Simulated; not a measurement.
Pulling on the N6–H7 bond in CH5GeN (SMILES [CH3][Ge][NH2]) (multiplicity 1 held, fragments rigid). Energies count from the point at 1.010 Å.
Geometry at that point (charge 0, multiplicity 1):
```csv
atom,x (Å),y (Å),z (Å)
Ge,-0.2170,-0.0101,0.4452
C,0.7303,1.3957,-0.6510
H,0.3907,2.3968,-0.3807
H,0.5942,1.2501,-1.7247
H,1.8012,1.3407,-0.4297
N,-0.0364,-1.3548,-0.7861
H,0.4026,-1.2654,-1.6915
H,-0.3701,-2.2905,-0.6131
```

R- and RO- levels are restricted; in cc, def2 and unpolarised 6-31G sets they are followed outwards from rest. Active spaces are followed from a long bond inwards. Curves can end on different states.

Frozen-core correlation. Filled d and f shells under p-block atoms count as core.

The values were computed with an electronic-structure code (Gaussian basis) for Hartree–Fock, density functionals and correlated methods. Each number belongs to the level named beside it.

R-PBE/cc-pVTZ gives 126.58 kcal/mol for the energy at R = 3.233 Å.

Question: How do the other levels lie against it? Give each less PBE: R-r2SCAN/cc-pVTZ, R-B3LYP/cc-pVTZ, R-wB97X-V/cc-pVTZ, R-MP2/cc-pVTZ, R-CCSD(T)/cc-pVTZ, SC-NEVPT2 on CASSCF(2,2)/cc-pVTZ, FIC-MRCISD+Q on CASSCF(2,2)/cc-pVTZ.

Answer: R-r2SCAN/cc-pVTZ 9.87; R-B3LYP/cc-pVTZ 14.40; R-wB97X-V/cc-pVTZ 43.13; R-MP2/cc-pVTZ 11.79; R-CCSD(T)/cc-pVTZ -22.43; SC-NEVPT2 on CASSCF(2,2)/cc-pVTZ -6.54; FIC-MRCISD+Q on CASSCF(2,2)/cc-pVTZ -7.99 kcal/mol. 4 of 7 lie above PBE; the widest gap is to R-wB97X-V/cc-pVTZ. The R-CCSD(T) value falls well below both multireference values because restricted coupled cluster breaks down on a bond stretched this far: it is a failure of the method, not the bond's true energy.

Doubts at one or more of the structures used: a restricted determinant that unrestricted orbitals would lower (R-PBE/cc-pVTZ, R-r2SCAN/cc-pVTZ, R-B3LYP/cc-pVTZ, R-wB97X-V/cc-pVTZ, R-MP2/cc-pVTZ, R-CCSD(T)/cc-pVTZ); other coupled-cluster roots lie near (R-CCSD(T)/cc-pVTZ); T1 above 0.05 (R-CCSD(T)/cc-pVTZ).

The program is an electronic-structure code.
